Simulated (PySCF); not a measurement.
An unknown shows these calculated signals:

¹H NMR (400 MHz, computed): δ 6.41 (m, 1H), 6.35 (m, 1H), 6.21 (m, 1H).

¹³C{¹H} NMR (computed): δ 136.9 (CH, t, J = 22.4 Hz), 134.7 (CH2, t, J = 7.4 Hz), 128.9 (C, qt, J = 357.8, 38.5 Hz), 120.8 (C, tq, J = 313.4, 36.8 Hz).

[PySCF 2.14: geometry from GFN2-xTB; J couplings at B3LYP/pcJ-1 (spin–dipole term only in couplings to heteroatoms); shielding tensors at PBE0/pcSseg-1 (GIAO); averaged over atoms made equivalent by symmetry, fast rotation or ring inversion; isolated molecule; non-relativistic Hamiltonian; a single conformation]

δ = σ(ref) − σ, references computed at the same level: TMS for ¹H (31.72 ppm) and ¹³C (186.93 ppm).

Which of these does the molecule contain: a benzene ring, a CF3 group, an ester, a vinyl group CH=CH2, a non-aromatic C=C double bond, a Si–CH3 group?

Answers


- A benzene ring: no.
- A CF3 group: yes (δC 128.9).
- An ester: no.
- A vinyl group CH=CH2: yes (δC 134.7, 136.9; δH 6.21 (m), 6.41 (m), 6.35 (m)).
- A non-aromatic C=C double bond: yes.
- A Si–CH3 group: no.

The data belong to 3,3,4,4,4-pentafluorobut-1-ene (SMILES C=CC(F)(F)C(F)(F)F); they needn't prove each group on their own.

Carbon signals by region: 4 in the sp2 and nitrile region (100–160 ppm).

C–F couplings over four or more bonds (about 3 Hz to the para carbon of a fluoroarene) are left out. Common functionals overestimate the size of one-bond C–F couplings by tens of Hz; these are unscaled. Splittings below 1 Hz are ignored in the labels, and close J values are merged. Unscaled 3J(H,H) at this level run about 10 % above measured values. Shifts are as computed. Against solution values, carbons near 30 ppm lie about +3 ppm off and those near 130 ppm about +5 ppm. Of 1211 compounds with measured shifts, 218 miss one by over three times the rms of a fit or turn the order of signals round; such compounds aren't used in these exercises.

Wall-clock times with 12 atoms in the input: PBE0/pcSseg-1 NMR shielding, 16 s; B3LYP/pcJ-1 indirect spin-spin coupling, 2.1 min. They ran on one thread (processor not recorded). This isn't a like-for-like benchmark.
